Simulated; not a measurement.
## Molecular dynamics of BBrF2H2

input.yaml

```yaml
crystal:
  periodic: [false, false, false]
  atoms:
    - { symbol: B, position_ang: [0.011636, -0.181456, 0.100294] }
    - { symbol: H, position_ang: [0.006656, 0.174733, 1.373661] }
    - { symbol: F, position_ang: [1.145636, 0.116447, -0.474101] }
    - { symbol: F, position_ang: [-1.142386, 0.050425, -0.464587] }
    - { symbol: Br, position_ang: [0.07868, -2.415883, 0.717487] }
    - { symbol: H, position_ang: [0.035776, -0.829564, 1.406446] }
basis:
  gaussian: { orbitals: def2-SVP }
hamiltonian:
  xc: hf
md:
  timestep: 0.5
  n_steps: 200
  ensemble: nve
  temperature: 100.0
  initial_velocities: maxwell_boltzmann
  seed: 8990
```

Launched with:

```bash
$ dft run input.yaml --threads 1 --pin off --max-ram 2048MiB --backend cpu --events-out ev --progress --plain --runs-dir out
```

It starts at the highest image of a converged band. Of that band: Neighbouring images differ by up to 1.5 eV, so the band resolves the path poorly. A vibrational analysis at the climbing image gives one clearly imaginary mode, 1343i cm⁻¹: a first-order saddle point.

Output, in part (one step line in 4, the closing report, with atoms numbered from 0):

```
md step     0: t =     0.00 fs  T =   100.0 K  F+E_penalty+E_count = -76101.99560254 eV  E_kin = 0.051704 eV  conserved = -76101.94389854 eV  (34 SCF iters)
md step     4: t =     2.00 fs  T =    83.1 K  F+E_penalty+E_count = -76101.98679942 eV  E_kin = 0.042962 eV  conserved = -76101.94383703 eV  (37 SCF iters)
md step     8: t =     4.00 fs  T =    57.3 K  F+E_penalty+E_count = -76101.97337807 eV  E_kin = 0.029638 eV  conserved = -76101.94374055 eV  (37 SCF iters)
md step    12: t =     6.00 fs  T =    66.4 K  F+E_penalty+E_count = -76101.97804012 eV  E_kin = 0.034347 eV  conserved = -76101.94369337 eV  (36 SCF iters)
md step    16: t =     8.00 fs  T =   135.5 K  F+E_penalty+E_count = -76102.01376524 eV  E_kin = 0.070080 eV  conserved = -76101.94368552 eV  (36 SCF iters)
md step    20: t =    10.00 fs  T =   275.2 K  F+E_penalty+E_count = -76102.08596448 eV  E_kin = 0.142303 eV  conserved = -76101.94366185 eV  (36 SCF iters)
md step    24: t =    12.00 fs  T =   506.4 K  F+E_penalty+E_count = -76102.20542369 eV  E_kin = 0.261804 eV  conserved = -76101.94361954 eV  (36 SCF iters)
md step    28: t =    14.00 fs  T =   859.2 K  F+E_penalty+E_count = -76102.38784488 eV  E_kin = 0.444221 eV  conserved = -76101.94362338 eV  (36 SCF iters)
md step    32: t =    16.00 fs  T =  1343.8 K  F+E_penalty+E_count = -76102.63849724 eV  E_kin = 0.694800 eV  conserved = -76101.94369686 eV  (35 SCF iters)
md step    36: t =    18.00 fs  T =  1932.3 K  F+E_penalty+E_count = -76102.94299347 eV  E_kin = 0.999095 eV  conserved = -76101.94389842 eV  (35 SCF iters)
md step    40: t =    20.00 fs  T =  2542.9 K  F+E_penalty+E_count = -76103.25889773 eV  E_kin = 1.314778 eV  conserved = -76101.94412017 eV  (36 SCF iters)
md step    44: t =    22.00 fs  T =  3073.0 K  F+E_penalty+E_count = -76103.53316508 eV  E_kin = 1.588844 eV  conserved = -76101.94432135 eV  (35 SCF iters)
md step    48: t =    24.00 fs  T =  3440.5 K  F+E_penalty+E_count = -76103.72326238 eV  E_kin = 1.778853 eV  conserved = -76101.94440969 eV  (35 SCF iters)
md step    52: t =    26.00 fs  T =  3616.0 K  F+E_penalty+E_count = -76103.81399168 eV  E_kin = 1.869594 eV  conserved = -76101.94439758 eV  (59 SCF iters)
md step    56: t =    28.00 fs  T =  3621.4 K  F+E_penalty+E_count = -76103.81667558 eV  E_kin = 1.872432 eV  conserved = -76101.94424399 eV  (38 SCF iters)
md step    60: t =    30.00 fs  T =  3535.4 K  F+E_penalty+E_count = -76103.77202053 eV  E_kin = 1.827960 eV  conserved = -76101.94406047 eV  (37 SCF iters)
md step    64: t =    32.00 fs  T =  3441.4 K  F+E_penalty+E_count = -76103.72338323 eV  E_kin = 1.779347 eV  conserved = -76101.94403581 eV  (37 SCF iters)
md step    68: t =    34.00 fs  T =  3346.9 K  F+E_penalty+E_count = -76103.67463306 eV  E_kin = 1.730475 eV  conserved = -76101.94415836 eV  (37 SCF iters)
md step    72: t =    36.00 fs  T =  3187.8 K  F+E_penalty+E_count = -76103.59248889 eV  E_kin = 1.648201 eV  conserved = -76101.94428801 eV  (34 SCF iters)
md step    76: t =    38.00 fs  T =  2921.2 K  F+E_penalty+E_count = -76103.45445013 eV  E_kin = 1.510371 eV  conserved = -76101.94407880 eV  (34 SCF iters)
md step    80: t =    40.00 fs  T =  2646.1 K  F+E_penalty+E_count = -76103.31179157 eV  E_kin = 1.368137 eV  conserved = -76101.94365504 eV  (34 SCF iters)
md step    84: t =    42.00 fs  T =  2548.3 K  F+E_penalty+E_count = -76103.26103439 eV  E_kin = 1.317552 eV  conserved = -76101.94348215 eV  (26 SCF iters)
md step    88: t =    44.00 fs  T =  2700.5 K  F+E_penalty+E_count = -76103.33999149 eV  E_kin = 1.396242 eV  conserved = -76101.94374954 eV  (33 SCF iters)
md step    92: t =    46.00 fs  T =  2993.2 K  F+E_penalty+E_count = -76103.49164627 eV  E_kin = 1.547590 eV  conserved = -76101.94405655 eV  (33 SCF iters)
md step    96: t =    48.00 fs  T =  3276.3 K  F+E_penalty+E_count = -76103.63821135 eV  E_kin = 1.693974 eV  conserved = -76101.94423708 eV  (33 SCF iters)
md step   100: t =    50.00 fs  T =  3452.0 K  F+E_penalty+E_count = -76103.72908383 eV  E_kin = 1.784803 eV  conserved = -76101.94428070 eV  (34 SCF iters)
md step   104: t =    52.00 fs  T =  3502.1 K  F+E_penalty+E_count = -76103.75487901 eV  E_kin = 1.810723 eV  conserved = -76101.94415614 eV  (33 SCF iters)
md step   108: t =    54.00 fs  T =  3482.3 K  F+E_penalty+E_count = -76103.74454244 eV  E_kin = 1.800497 eV  conserved = -76101.94404585 eV  (33 SCF iters)
md step   112: t =    56.00 fs  T =  3444.1 K  F+E_penalty+E_count = -76103.72480283 eV  E_kin = 1.780763 eV  conserved = -76101.94404017 eV  (36 SCF iters)
md step   116: t =    58.00 fs  T =  3385.1 K  F+E_penalty+E_count = -76103.69437502 eV  E_kin = 1.750209 eV  conserved = -76101.94416625 eV  (36 SCF iters)
md step   120: t =    60.00 fs  T =  3259.0 K  F+E_penalty+E_count = -76103.62922994 eV  E_kin = 1.685031 eV  conserved = -76101.94419941 eV  (37 SCF iters)
md step   124: t =    62.00 fs  T =  3047.6 K  F+E_penalty+E_count = -76103.51985557 eV  E_kin = 1.575748 eV  conserved = -76101.94410804 eV  (36 SCF iters)
md step   128: t =    64.00 fs  T =  2786.3 K  F+E_penalty+E_count = -76103.38455084 eV  E_kin = 1.440624 eV  conserved = -76101.94392674 eV  (38 SCF iters)
md step   132: t =    66.00 fs  T =  2552.1 K  F+E_penalty+E_count = -76103.26330554 eV  E_kin = 1.319526 eV  conserved = -76101.94377936 eV  (38 SCF iters)
md step   136: t =    68.00 fs  T =  2416.9 K  F+E_penalty+E_count = -76103.19335115 eV  E_kin = 1.249639 eV  conserved = -76101.94371206 eV  (38 SCF iters)
md step   140: t =    70.00 fs  T =  2417.9 K  F+E_penalty+E_count = -76103.19381974 eV  E_kin = 1.250153 eV  conserved = -76101.94366648 eV  (37 SCF iters)
md step   144: t =    72.00 fs  T =  2575.1 K  F+E_penalty+E_count = -76103.27507331 eV  E_kin = 1.331420 eV  conserved = -76101.94365299 eV  (37 SCF iters)
md step   148: t =    74.00 fs  T =  2899.5 K  F+E_penalty+E_count = -76103.44288795 eV  E_kin = 1.499168 eV  conserved = -76101.94372014 eV  (37 SCF iters)
md step   152: t =    76.00 fs  T =  3349.9 K  F+E_penalty+E_count = -76103.67610636 eV  E_kin = 1.732053 eV  conserved = -76101.94405335 eV  (36 SCF iters)
md step   156: t =    78.00 fs  T =  3772.4 K  F+E_penalty+E_count = -76103.89495343 eV  E_kin = 1.950500 eV  conserved = -76101.94445312 eV  (37 SCF iters)
md step   160: t =    80.00 fs  T =  3984.3 K  F+E_penalty+E_count = -76104.00473696 eV  E_kin = 2.060058 eV  conserved = -76101.94467866 eV  (37 SCF iters)
md step   164: t =    82.00 fs  T =  3904.2 K  F+E_penalty+E_count = -76103.96313008 eV  E_kin = 2.018630 eV  conserved = -76101.94449987 eV  (36 SCF iters)
md step   168: t =    84.00 fs  T =  3630.1 K  F+E_penalty+E_count = -76103.82091939 eV  E_kin = 1.876887 eV  conserved = -76101.94403264 eV  (36 SCF iters)
md step   172: t =    86.00 fs  T =  3378.2 K  F+E_penalty+E_count = -76103.69042659 eV  E_kin = 1.746685 eV  conserved = -76101.94374158 eV  (36 SCF iters)
md step   176: t =    88.00 fs  T =  3296.9 K  F+E_penalty+E_count = -76103.64855292 eV  E_kin = 1.704636 eV  conserved = -76101.94391645 eV  (38 SCF iters)
md step   180: t =    90.00 fs  T =  3326.1 K  F+E_penalty+E_count = -76103.66409001 eV  E_kin = 1.719752 eV  conserved = -76101.94433755 eV  (37 SCF iters)
md step   184: t =    92.00 fs  T =  3276.7 K  F+E_penalty+E_count = -76103.63869283 eV  E_kin = 1.694185 eV  conserved = -76101.94450833 eV  (36 SCF iters)
md step   188: t =    94.00 fs  T =  3057.1 K  F+E_penalty+E_count = -76103.52485097 eV  E_kin = 1.580638 eV  conserved = -76101.94421250 eV  (36 SCF iters)
md step   192: t =    96.00 fs  T =  2782.4 K  F+E_penalty+E_count = -76103.38233242 eV  E_kin = 1.438625 eV  conserved = -76101.94370731 eV  (37 SCF iters)
md step   196: t =    98.00 fs  T =  2651.2 K  F+E_penalty+E_count = -76103.31438108 eV  E_kin = 1.370773 eV  conserved = -76101.94360830 eV  (37 SCF iters)
md step   200: t =   100.00 fs  T =  2709.8 K  F+E_penalty+E_count = -76103.34489047 eV  E_kin = 1.401069 eV  conserved = -76101.94382097 eV  (59 SCF iters)
Total energy: -76103.34489047 eV, -2796.7463400247 hartree
Atom 0 at     0.012335    -0.684001    -0.403167 Å, force    -0.316683    -2.106093     3.883003 eV/Å
Atom 1 at     0.109424     6.681841     6.258666 Å, force     0.000637    -0.003227    -0.009640 eV/Å
Atom 2 at     1.032518     0.045498    -0.391121 Å, force     3.030244     0.462396    -1.008472 eV/Å
Atom 3 at    -1.061940    -0.020769    -0.429663 Å, force    -2.598156    -0.093238    -1.063347 eV/Å
Atom 4 at     0.083538    -2.487889     0.643627 Å, force    -0.115406     1.736936    -1.811190 eV/Å
Atom 5 at     0.156175     6.439662     5.553359 Å, force    -0.000636     0.003226     0.009646 eV/Å
Dipole moment:     0.004888     0.037112    -0.266466 e Å
```

The run went to its last step. The conserved energy stayed within 0.13 meV per atom of its start (net change 0.013 meV per atom), so the integration is sound. The kinetic energy rose, since the run started high on the potential surface and went downhill. It ends in pieces (BBrF2 + H2), so much of that is their flight and rotation, not heat. A run of 0.1 ps of so small a system gives no equilibrium averages. The orbitals stay closed-shell, which can raise the energy where a bond breaks towards radicals; this wasn't checked here.

Between its relaxed ends the band would form B1–Br5, H2–H6 and break B1–H2, Br5–H6. These pairs go: B1–Br5 2.32 → 2.09 Å, H2–H6 1.01 → 0.75 Å, B1–H2 1.32 → 9.93 Å, Br5–H6 1.73 → 10.19 Å. In the last frame they stand as after the step (other bonds may differ from the relaxed reactants and products). It ends as BBrF2 + H2. Pairs count as bonded within 1.25 times the sum of covalent radii (0.12 Å more for H–H).

Last frame:

```xyz
6
Properties=species:S:1:pos:R:3
B 0.012 -0.684 -0.403
H 0.109 6.682 6.259
F 1.032 0.045 -0.391
F -1.062 -0.021 -0.430
Br 0.084 -2.488 0.644
H 0.156 6.440 5.553
```

Run time: 5.6 min on 1 thread of Arm Neoverse V1, on a shared host, peak memory 0.18 GiB.
